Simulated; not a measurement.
Frontier orbitals of C$_{2}$H$_{7}$ClSi$_{2}$, SMILES `C=C[SiH]([SiH3])Cl`.

Charge 0, multiplicity 1. All single points use the PBE0-D4/def2-TZVP geometry. It is one conformer, not always the lowest. Basis def2-TZVPP, the Gaussian-basis code of the program.

Orbital energies of one run (eV). Highest occupied ones, from the top: -7.06, -7.56, -7.97, -8.77, -8.86, -9.11, -9.18, -9.89, -10.81, -11.91, -13.06, -14.29, -15.71, -20.74. Empty: -1.84, -0.78, -0.42, 0.17, 0.54, 0.82.

(1) Which functional gave them?
A. ωB97M-V
B. revPBE
C. B97M-V
D. BLYP

Results:

(1) C. HOMO energies: B97M-V -7.06, BLYP -6.58, revPBE -6.68, ωB97M-V -9.88 eV.

Wall-clock time of a run on this molecule: PBE0-D4/def2-TZVP vibrational analysis, 2.4 min. It ran on 4 threads of Intel Xeon Platinum 8581C. Shared host; development build.
